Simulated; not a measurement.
The niobium ion Nb9+, configuration [Ar] 3d10 4s2 4p2 (the NIST ground configuration).

Calculated with a radial shooting solver on a logarithmic mesh with Libxc functionals: scalar-relativistic Kohn-Sham, LDA (Slater exchange, Perdew-Zunger correlation), spin-polarised, spherical densities, finite nucleus; open shells are filled with parallel spins first (spin-orbit coupling, left out, can overturn this in heavy ions); Fermi nuclear charge, rms radius 4.324 fm.

Energy parts (Ry):
total: -7582.86251
kinetic: 7806.93797
electron-nucleus: -17902.51612
Hartree: 2731.78298
exchange-correlation: -219.06734

Orbitals (lengths in bohr, moments of r in powers of bohr; r(90%) holds 90 % of the orbital's charge):
[
 {"orbital": "1s up", "occ.": "1", "eigenvalue (Ry)": "-1392.386", "<r^2>": "0.001761", "<r^4>": "8.017e-06", "<r>": "0.03613", "r(90%)": "0.0647"},
 {"orbital": "1s down", "occ.": "1", "eigenvalue (Ry)": "-1392.353", "<r^2>": "0.001761", "<r^4>": "8.016e-06", "<r>": "0.03613", "r(90%)": "0.0647"},
 {"orbital": "2s up", "occ.": "1", "eigenvalue (Ry)": "-204.9227", "<r^2>": "0.02949", "<r^4>": "0.001497", "<r>": "0.1582", "r(90%)": "0.244"},
 {"orbital": "2s down", "occ.": "1", "eigenvalue (Ry)": "-204.9003", "<r^2>": "0.02949", "<r^4>": "0.001497", "<r>": "0.1582", "r(90%)": "0.244"},
 {"orbital": "2p up", "occ.": "3", "eigenvalue (Ry)": "-184.4148", "<r^2>": "0.02319", "<r^4>": "0.001071", "<r>": "0.1377", "r(90%)": "0.224"},
 {"orbital": "2p down", "occ.": "3", "eigenvalue (Ry)": "-184.3839", "<r^2>": "0.02319", "<r^4>": "0.001071", "<r>": "0.1378", "r(90%)": "0.224"},
 {"orbital": "3s up", "occ.": "1", "eigenvalue (Ry)": "-43.64720", "<r^2>": "0.2242", "<r^4>": "0.07785", "<r>": "0.4424", "r(90%)": "0.654"},
 {"orbital": "3s down", "occ.": "1", "eigenvalue (Ry)": "-43.60622", "<r^2>": "0.2239", "<r^4>": "0.07751", "<r>": "0.4422", "r(90%)": "0.653"},
 {"orbital": "3p up", "occ.": "3", "eigenvalue (Ry)": "-36.93071", "<r^2>": "0.2295", "<r^4>": "0.08580", "<r>": "0.4441", "r(90%)": "0.671"},
 {"orbital": "3p down", "occ.": "3", "eigenvalue (Ry)": "-36.88524", "<r^2>": "0.2290", "<r^4>": "0.08526", "<r>": "0.4437", "r(90%)": "0.670"},
 {"orbital": "3d up", "occ.": "5", "eigenvalue (Ry)": "-25.92483", "<r^2>": "0.2207", "<r^4>": "0.09369", "<r>": "0.4285", "r(90%)": "0.686"},
 {"orbital": "3d down", "occ.": "5", "eigenvalue (Ry)": "-25.87675", "<r^2>": "0.2197", "<r^4>": "0.09247", "<r>": "0.4277", "r(90%)": "0.684"},
 {"orbital": "4s up", "occ.": "1", "eigenvalue (Ry)": "-14.53857", "<r^2>": "1.244", "<r^4>": "2.207", "<r>": "1.053", "r(90%)": "1.50"},
 {"orbital": "4s down", "occ.": "1", "eigenvalue (Ry)": "-14.29476", "<r^2>": "1.245", "<r^4>": "2.221", "<r>": "1.053", "r(90%)": "1.51"},
 {"orbital": "4p up", "occ.": "2", "eigenvalue (Ry)": "-12.51522", "<r^2>": "1.414", "<r^4>": "2.894", "<r>": "1.120", "r(90%)": "1.61"},
 {"orbital": "4p down", "occ.": "0", "eigenvalue (Ry)": "-12.27259", "<r^2>": "1.421", "<r^4>": "2.937", "<r>": "1.122", "r(90%)": "1.62"},
 {"orbital": "4d up", "occ.": "0", "eigenvalue (Ry)": "-9.39497", "<r^2>": "1.815", "<r^4>": "4.923", "<r>": "1.262", "r(90%)": "1.85"},
 {"orbital": "4d down", "occ.": "0", "eigenvalue (Ry)": "-9.16900", "<r^2>": "1.844", "<r^4>": "5.115", "<r>": "1.271", "r(90%)": "1.87"},
 {"orbital": "5s up", "occ.": "0", "eigenvalue (Ry)": "-7.03398", "<r^2>": "4.450", "<r^4>": "26.95", "<r>": "1.996", "r(90%)": "2.79"},
 {"orbital": "5s down", "occ.": "0", "eigenvalue (Ry)": "-6.94166", "<r^2>": "4.537", "<r^4>": "28.00", "<r>": "2.016", "r(90%)": "2.82"}
]

The highest occupied level is 4p up at -170.28 eV. The spin density at the nucleus is -1.7575 e/bohr^3 (1s -0.8819, 2s 0.1406, 3s -0.2911, 4s -0.7251). The electron density at the nucleus is 8.376e+04 e/bohr^3 (large components only). Summed over all electrons, <r^2> = 9.545 bohr^2, which gives a Langevin (diamagnetic) susceptibility term of -7.56 x 10^-6 cm^3/mol.

Cost: the run behind this took 0.15 s (wall time) on one thread (processor not recorded).
